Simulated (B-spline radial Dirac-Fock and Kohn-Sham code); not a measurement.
**X-ray scattering factor of Fm⁵⁶⁺**

System: Fm⁵⁶⁺, [Kr] 4d8.

Model: relativistic Hartree-Fock (Dirac-Fock) wave functions, averaged over the configuration. Program: a radial finite-basis atomic code. f₀ is the Fourier transform of the spherical electron density, S the Waller-Hartree incoherent function, and s = sin θ/λ.

```
s (Å⁻¹)      f₀       S
      0  44.000   0.000
   0.08  43.917   0.069
    0.1  43.871   0.108
   0.12  43.814   0.156
   0.14  43.748   0.212
   0.17  43.629   0.311
   0.21  43.436   0.472
   0.25  43.204   0.664
   0.31  42.785   1.008
   0.37  42.285   1.415
   0.45  41.502   2.044
   0.55  40.353   2.947
   0.66  38.904   4.054
    0.8  36.845   5.574
   0.97  34.145   7.487
   1.18  30.728   9.821
   1.43  26.860  12.440
   1.74  22.749  15.408
    2.1  19.134  18.505
   2.55  16.092  21.853
   3.09  13.649  25.060
   3.75  11.252  28.007
   4.55   8.731  30.732
```

f₀ starts at the number of electrons, 44, and has fallen to half at s ≈ 1.81 Å⁻¹. The sum of ⟨r²⟩ over the electrons is 1.754 bohr².

Values without a named source are computed, but for edge energies of neutral atoms, which are taken from tables.
